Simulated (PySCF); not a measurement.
C3H6GeO.
Atom-mapped SMILES: `[CH2:1]=[CH:2][GeH2:3][CH:4]=[O:5]` (hydrogens: H6, H7 on C1; H8 on C2; H9, H10 on Ge3; H11 on C4)

Method: PBE0-D3(BJ)/def2-SVP geometry optimisation, gas phase in PySCF; density fitting, grid level 1; the optimiser is geomeTRIC in internal coordinates, started from a GFN2-xTB structure with every atom displaced at random (about 0.01 Å).

At the end of the run (lengths in Å): Ge3–H9 1.536, C1–H6 1.096, Ge3–C4 2.005, C4=O5 1.201, Ge3–H10 1.542, C1=C2 1.336, C2–H8 1.097, C2–Ge3–C4 107.8°, C1–C2–Ge3 123.4°, Ge3–C4–O5 122.7°, C1–C2–Ge3–C4 -109°, C2–Ge3–C4–O5 -104°, H9–Ge3–C4–O5 17°, H11–C4–Ge3–C2 75°.

Task: These geometries were met on the way; a selection of coordinates is given. Order them by energy above the end point, lowest first.
A. Ge3–H9 1.538, C1–H6 1.097, Ge3–C4 2.005, C4=O5 1.202, Ge3–H10 1.540, C1=C2 1.336, C2–H8 1.098, C2–Ge3–C4 106.2°, C1–C2–Ge3 123.4°, Ge3–C4–O5 122.7°, C1–C2–Ge3–C4 -111°, C2–Ge3–C4–O5 -109°, H9–Ge3–C4–O5 11°, H11–C4–Ge3–C2 68°
B. Ge3–H9 1.474, C1–H6 1.049, Ge3–C4 2.044, C4=O5 1.181, Ge3–H10 1.523, C1=C2 1.317, C2–H8 1.085, C2–Ge3–C4 111.0°, C1–C2–Ge3 123.0°, Ge3–C4–O5 123.0°, C1–C2–Ge3–C4 -109°, C2–Ge3–C4–O5 -109°, H9–Ge3–C4–O5 15°, H11–C4–Ge3–C2 67°
C. Ge3–H9 1.559, C1–H6 1.106, Ge3–C4 2.000, C4=O5 1.205, Ge3–H10 1.550, C1=C2 1.336, C2–H8 1.098, C2–Ge3–C4 105.1°, C1–C2–Ge3 124.1°, Ge3–C4–O5 123.1°, C1–C2–Ge3–C4 -111°, C2–Ge3–C4–O5 -110°, H9–Ge3–C4–O5 9°, H11–C4–Ge3–C2 69°

Result: A (0.002 eV), C (0.014 eV), B (0.152 eV).

| step | E above end (eV) | rms distance from the end, all atoms (Å) | largest force (eV/Å) | rms shift of all bonds from the end (Å) |
| --- | --- | --- | --- | --- |
| 2 | 0.002 | 0.054 | 0.109 | 0.001 |
| 1 | 0.014 | 0.061 | 0.473 | 0.009 |
| 0 | 0.152 | 0.062 | 2.123 | 0.030 |

Rows stand in the order of the answer.

Cost: the PBE0-D3(BJ)/def2-SVP geometry optimisation behind this (11 atoms in its input) took 70 s on one thread of Arm Neoverse V1, with a peak memory of 0.49 GiB. The host was shared with other jobs, which can slow a run.
